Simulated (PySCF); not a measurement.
CH6FNSi (SMILES CN[SiH2]F), singlet, at a GFN2-xTB geometry; HF/6-31G, TDA (PySCF).

A correct input:

Input for PySCF:
```python
from pyscf import gto, scf, tdscf

mol = gto.M(
    atom='''
Si    0.60350810   -0.48340982    0.38942581
F     1.66975200    0.26330424   -0.57410972
N    -0.91184733    0.29586112    0.47319382
C    -1.87558842    0.38675835   -0.59922148
H     0.43483522   -1.77760667   -0.24788201
H     1.18705099   -0.41651110    1.71514311
H    -1.07063913    0.99447121    1.18176898
H    -2.89156213    0.33823689   -0.20081712
H    -1.77029478    1.31594703   -1.16960752
H    -1.72980964   -0.44811581   -1.28060731
''',
    basis='6-31g',
    verbose=3,
)

mf = scf.RHF(mol)
mf.kernel()
td = mf.TDA()
td.nstates = 5
td.kernel()
td.analyze()
```

It converges to -484.11493 Eh.

Edit:
```diff
 td.nstates = 5
+td.analyze()
 td.kernel()
-td.analyze()
```

Q: Predict the outcome of the edited job.

A: td.analyze() was called ahead of td.kernel(). The run stops with an error: `TypeError: unsupported operand type(s) for *: 'NoneType' and 'float'`.

Edit:
```diff
 ''',
-    basis='6-31g',
+    basis='sto-3g',
 )
```

Q: What happens when this is run?

A: A minimal basis was used for excited states. The run ends without an error and gives excitation energies of 12.06, 12.34, 12.48, 14.04, 15.04 eV, where the correct input gives 8.40, 9.69, 10.35, 10.95, 11.19 eV.

Edit:
```diff
 td.nstates = 5
+td.max_cycle = 1
 td.kernel()
```

Q: Predict the outcome of the edited job.

A: td.max_cycle is too small. The run doesn't converge: `TD-SCF states [0, 1, 2, 3, 4] not converged.`.
